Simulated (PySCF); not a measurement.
Constitutional and geometric isomers with formula CH8Si3. Gas-phase values, no solvent. One relaxed conformer stands for each flexible species; it need not be the lowest. Strings in code marks are SMILES.

Computed with PBE0-D3(BJ)/def2-TZVP in PySCF. 

```tsv
species	dipole moment (D)	HOMO–LUMO gap (eV)
`[SiH2]=C[SiH2][SiH3]` (Si–C–Si–Si torsion 0°)	–	5.24
`[SiH2]([SiH]=C)[SiH3]` (C–Si–Si–Si torsion 111°)	–	4.94
`C/[SiH]=[SiH]/[SiH3]`	1.65	4.10
`[SiH2]=C([SiH3])[SiH3]`	2.10	5.15
```
